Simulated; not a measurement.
Results of a calculation; reference values are marked as such.
Species: Mt0.5+. Configuration: [Rn] 5f14 6d7 7s1.5 (fractional occupations, a model configuration). Level of theory: Dirac Kohn-Sham, LDA (Slater exchange, Perdew-Wang correlation), spin-unpolarised, spherical densities, point nucleus; open shells fill j = l - 1/2 first (a radial shooting solver on a logarithmic mesh with Libxc functionals). Some entries of the table are withheld. Estimate them.

| orbital | occ. | eigenvalue (eV) | r(max) (bohr) | <r> (bohr) |
|---|---|---|---|---|
| 1s1/2 | 2 | -178808.9 | 0.005610 | 0.01027 |
| 2s1/2 | 2 | -35854.34 | 0.03631 | 0.04223 |
| 2p1/2 | 2 | -34707.10 | 0.02421 | 0.03316 |
| 2p3/2 | 4 | -25379.95 | 0.03573 | 0.04606 |
| 3s1/2 | 2 | -9522.222 | 0.1043 | 0.1117 |
| 3p1/2 | 2 | -9012.121 | 0.09540 | 0.1038 |
| 3p3/2 | 4 | -6770.038 | 0.1178 | 0.1268 |
| 3d3/2 | 4 | -6040.247 | (1) | 0.1082 |
| 3d5/2 | 6 | -5645.772 | (2) | 0.1145 |
| 4s1/2 | 2 | -2672.619 | 0.2311 | 0.2400 |
| 4p1/2 | 2 | -2434.512 | 0.2261 | 0.2363 |
| 4p3/2 | 4 | -1802.706 | 0.2675 | 0.2788 |
| 4d3/2 | 4 | -1451.190 | (3) | 0.2705 |
| 4d5/2 | 6 | -1346.770 | (4) | 0.2820 |
| 4f5/2 | 6 | -884.1806 | 0.2167 | 0.2616 |
| 4f7/2 | 8 | -853.8155 | 0.2213 | 0.2670 |
| 5s1/2 | 2 | -672.5473 | 0.4623 | 0.4775 |
| 5p1/2 | 2 | (5) | 0.4686 | 0.4877 |
| 5p3/2 | 4 | (6) | 0.5477 | 0.5732 |
| 5d3/2 | 4 | -248.0824 | 0.5690 | 0.6109 |
| 5d5/2 | 6 | -222.7459 | 0.5920 | 0.6375 |
| 6s1/2 | 2 | -116.1095 | 0.9313 | 0.9989 |
| 6p1/2 | 2 | -81.3593 | 0.9871 | 1.080 |
| 5f5/2 | 6 | (7) | (8) | 0.7688 |
| 5f7/2 | 8 | (9) | (10) | 0.7886 |
| 6p3/2 | 4 | -47.6374 | 1.190 | 1.330 |
| 7s1/2 | 1.5 | -12.0545 | 2.252 | 2.619 |
| 6d3/2 | 4 | -11.2674 | 1.486 | 1.869 |
| 6d5/2 | 3 | -9.0165 | 1.587 | 2.034 |

Answer. 
(1) 3d3/2 r(max) (bohr): 0.08923
(2) 3d5/2 r(max) (bohr): 0.09478
(3) 4d3/2 r(max) (bohr): 0.2535
(4) 4d5/2 r(max) (bohr): 0.2643
(5) 5p1/2 eigenvalue (eV): -569.7207
(6) 5p3/2 eigenvalue (eV): -392.2440
(7) 5f5/2 eigenvalue (eV): -55.5680
(8) 5f5/2 r(max) (bohr): 0.6497
(9) 5f7/2 eigenvalue (eV): -50.6499
(10) 5f7/2 r(max) (bohr): 0.6632

Cost: the run behind this needed 0.22 s of wall time on one thread (processor not recorded).
